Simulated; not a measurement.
A geometry optimisation was started from the structure below. C2H8OSi2 (intended: SMILES [SiH3][SiH]1COC1), unrefined distance-geometry conformer 4.

```xyz
13

Si     0.1952     1.8989    -0.7008
Si    -0.1138    -0.2778    -0.6433
C      0.9837    -1.1352     0.5693
O     -0.1332    -1.7279     1.1517
C     -1.1865    -0.9504     0.6923
H     -0.8576     2.6136    -1.4187
H      1.4597     2.1649    -1.4248
H      0.3344     2.4891     0.6151
H     -0.2370    -0.8718    -1.9505
H      1.6213    -1.9020     0.1087
H      1.4704    -0.4759     1.3086
H     -1.9872    -1.5923     0.2466
H     -1.5494    -0.2331     1.4460
```
Charge 0, spin multiplicity 1.

Question: Does this structure survive relaxation with PBE0/def2-TZVP, restricted, and what comes out?

Answer: After 34 energy evaluations the energy has fallen by 12.4 kcal/mol and the intended bonds are there. The end point (Cs): minimum.

Final geometry:
```xyz
13

Si     0.2218     2.0517    -0.7283
Si    -0.0543    -0.2734    -0.6506
C      1.0146    -1.2389     0.5918
O     -0.1153    -1.3687     1.4751
C     -1.2376    -0.9687     0.6664
H     -0.9426     2.6906    -1.4006
H      1.4547     2.4028    -1.4853
H      0.3362     2.5984     0.6504
H     -0.1652    -0.8146    -2.0372
H      1.3633    -2.2192     0.2450
H      1.8405    -0.7353     1.0998
H     -1.8298    -1.8363     0.3507
H     -1.8863    -0.2884     1.2232
```

Bonds are judged by distance (1.2 times the sum of covalent radii, 1.32 for bridging hydrogen, 1.5 where pieces are held stiffly; atoms across a flat four-ring of two O, N, S or halogen bridges, and doubly bridged s-block atoms, are not joined).
